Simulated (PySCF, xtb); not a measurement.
Al(H)(Cl)2(OH2) (AlCl₂H₃O), SMILES O.[Cl][AlH][Cl] (of its parts, which are bonded in the computed structure), neutral, multiplicity 1.

Harmonic wavenumbers (cm⁻¹) from GFN2-xTB (xtb) at its own minimum, in rising order: 95, 110, 124, 168, 288, 308, 320, 442, 566, 576, 634, 1405, 1865, 3513, 3525.

Task: What does PBE0-D3(BJ)/def2-SVP (PySCF) give at its own minimum? (Estimate from the structure and the level; the computed values follow.)

Result: 130, 141, 198, 260, 435, 455, 521, 553, 613, 615, 734, 1597, 2010, 3754, 3845. Paired by order, the mean absolute difference is 128 cm⁻¹ and the zero-point energies are 19.9 and 22.7 kcal/mol.
